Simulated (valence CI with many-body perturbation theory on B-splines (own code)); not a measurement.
## Sensitivity of CI+MBPT for Bi69+

Calculated by valence CI with perturbative core correlation (CI+MBPT): four valence electrons over a frozen Dirac-Fock core [Ne], a basis of 6 s, 6 p, 5 d, 3 f, 1 g functions for each j, with the one-electron correlation potential Σ1, the two-electron term Σ2, the three-electron term Σ3, Breit, model QED; selected CI, second order for the rest, scaled by the run's own slope (own B-spline code, finite nucleus).

The last digits are not significant, and no measured levels were compared; by estimate large intervals hold to a few tenths of a per cent, small ones and those within an open d or f shell to about a per cent.

The reference run has the lowest level (3s^2 3p1/2^2) J=0 and an ionisation energy of 8784.55 eV. Its largest variational space holds 9999 state functions.

Levels are named by their leading jj configuration (3d3/2^4 stands for four electrons in 3d with j = 3/2), which in mixed levels can hold well under half, so a name can repeat and another be missing.

Changed runs:
A. highest l in the core sums 6 → 5
B. size limit of the variational space 10000 → 1500; second order for the rest on → off
C. core polarisation of operators on → off
D. cutoff of virtual states (hartree) 13778 → 296.06 (bad on purpose)

Excitation energies of the reference run in cm⁻¹, and shifts in cm⁻¹:

```csv
Level,Reference,A,B,C,D
(3s^2 3p1/2 3p3/2) J=1,4941450,+4.2,+666,0,-1221
(3s^2 3p1/2 3p3/2) J=2,5026120,+4.0,+1364,0,-1228
(3s 3p1/2^2 3p3/2) J=2,6591600,-10,+1728,0,+285
(3s 3p1/2^2 3p3/2) J=1,6834380,-31,+1386,0,-1.2
(3s^2 3p1/2 3d3/2) J=2,6994790,-119,+1998,0,-1796
(3s^2 3p1/2 3d3/2) J=1,7428030,-97,+1546,0,-1168
(3s^2 3p1/2 3d5/2) J=2,8297620,-100,+2132,0,-2429
(3s^2 3p1/2 3d5/2) J=3,8313680,-102,+1286,0,-2430
(3s 3p1/2^2 3d3/2) J=1,8686410,-132,+624,0,-289
(3s 3p1/2^2 3d3/2) J=2,8757150,-132,+1596,0,-280
(3s 3p1/2^2 3d5/2) J=3,9944660,-114,+708,0,-980
(3s^2 3p3/2^2) J=2,10035500,+4.4,+979,0,-2335
Ionisation energy (eV),8784.55,+0.0034,-0.0004,0,-0.70
```

No effect on these energies: C.

Cost: 5 timed runs behind this took 7 to 12 s of wall time each (median 11 s), on one thread of Arm Neoverse V1. The hosts were shared with other jobs, which can slow a run.
